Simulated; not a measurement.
Computed with an electronic-structure code on PBE0-D4/def2-TZVP structures; ΔE is electronic, products minus reactants. CCSD(T)/CBS is the MP2 limit (def2-TZVPP, def2-QZVPP) plus CCSD(T) − MP2 in def2-TZVPP, frozen cores. Functionals use def2-TZVPP. B3LYP here is the variant with VWN-RPA as its local correlation; programs differ in this. Each species was taken in one conformer, which may not be the lowest.

Consider the formal exchange of groups at the Si–B bond: `BB(C)[SiH2]F` + `C=C[SiH](O)O` → `O[SiH](O)/C=C\[SiH2]F` + `BBC`.

Problem. Is it downhill or uphill in electronic energy at CCSD(T)/CBS, and by how much? (Estimate.)

Solution. The program gave: Downhill: ΔE = -0.15 eV.

Problem. What do these levels give: ωB97M-V, B2PLYP, PBE, r2SCAN, B3LYP, HF/def2-TZVPP, SCS-MP2/def2-TZVPP, CCSD/def2-TZVPP, HF/def2-QZVPP, SCS-MP2/def2-QZVPP, HF/CBS(def2), CCSD/CBS(def2)? (An estimate is asked.)

Solution. Computed: ωB97M-V -0.18, B2PLYP -0.13, PBE 0.02, r2SCAN -0.08, B3LYP -0.07, HF/def2-TZVPP -0.18, SCS-MP2/def2-TZVPP -0.20, CCSD/def2-TZVPP -0.14, HF/def2-QZVPP -0.18, SCS-MP2/def2-QZVPP -0.20, HF/CBS(def2) -0.18, CCSD/CBS(def2) -0.15 eV.

Largest T1 diagnostic among the species: 0.013.

From PBE to PBE0 (25 % exact exchange), in def2-TZVPP and without D4, ΔE moves by −0.06 eV. The D4 term adds −0.05 eV with B3LYP and −0.03 eV with PBE0; it sums over pairs of atoms, weighted by their polarisabilities, and B3LYP, whose exchange is more repulsive, gets the larger term.

Wall-clock times of runs on species here (9 to 14 atoms): PBE0-D4/def2-TZVPP single point (4 runs), 1.8 to 2.7 s each on 2 to 4 threads, plus one NVIDIA H100 GPU for one of the runs; PBE0-D4/def2-TZVP vibrational analysis (2 runs), 63 s to 2.1 min each on 2 to 4 threads. They ran on various AMD EPYC and Arm Neoverse processors. The hosts and some GPUs were shared with other jobs. The program was a development build.
